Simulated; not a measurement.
Si+, configuration [He] 2s2 2p5.5 3s2 3p1.5 (fractional occupations, a model configuration).

Calculated with a radial shooting solver on a logarithmic mesh with Libxc functionals: non-relativistic Kohn-Sham, LDA (Slater exchange, Perdew-Wang correlation), spin-polarised, spherical densities, point nucleus; open shells are filled with parallel spins first.

Energy parts (hartree):
total: -286.13608
kinetic: 285.46520
electron-nucleus: -675.67601
Hartree: 123.01155
exchange-correlation: -18.93681

Orbitals (lengths in bohr, moments of r in powers of bohr; r(max) is where P^2 peaks):
orbital  occ.  eigenvalue (hartree)   r(max)      <r^4>
1s up       1             -66.09375  0.07322  0.0007356
1s down     1             -66.05364  0.07320  0.0007342
2s up       1              -5.79916   0.4539     0.2651
2s down     1              -5.73822   0.4546     0.2666
2p up       3              -4.26299   0.3825     0.2663
2p down   2.5              -4.19417   0.3836     0.2693
3s up       1              -0.78273    1.671      32.03
3s down     1              -0.72573    1.675      34.17
3p up     1.5              -0.49704    1.890      63.57
3p down     0              -0.44485    1.913      73.36

The highest occupied level is 3p up at -13.525 eV. Virial ratio -V/T = 2.00235. The density falls to 0.001 e/bohr^3 at r = 3.91 bohr. The electron density at the nucleus is 1760 e/bohr^3. Spin moment in Bohr magnetons: 2. The spin density at the nucleus is -0.1130 e/bohr^3 (1s -0.5509, 2s 0.3528, 3s 0.0852), a Fermi contact field of -5.92 T. Summed over all electrons, <r^2> = 20.82 bohr^2, which gives a Langevin (diamagnetic) susceptibility term of -16.5 x 10^-6 cm^3/mol.

The calculation behind this took 0.12 s of wall time on one thread (processor not recorded).
